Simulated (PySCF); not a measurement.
These are B3LYP-D3(BJ)/def2-TZVP // BP86-D3(BJ)/def2-SVP run with PySCF values and carry that method's errors. Isolated molecules, 0 K electronic values unless said otherwise. One relaxed conformer stands for a flexible species; it need not be the lowest. B3LYP has the VWN-RPA correlation part, as in Gaussian. 

Reference species: [Zr(F)4(H2O)] (neutral, multiplicity 1).

| Property | Result |
|---|---|
| HOMO | -10.77 eV |
| HOMO–LUMO gap | 9.48 eV |

Changed species: [Zr(F)4(CH3OH)] (adduct with CH3OH; the reference has adduct with H2O).

What does the change do to the HOMO and HOMO–LUMO gap?

the HOMO goes up by 1.01 eV, to -9.76 eV; the HOMO–LUMO gap decreases by 0.82 eV, to 8.66 eV.
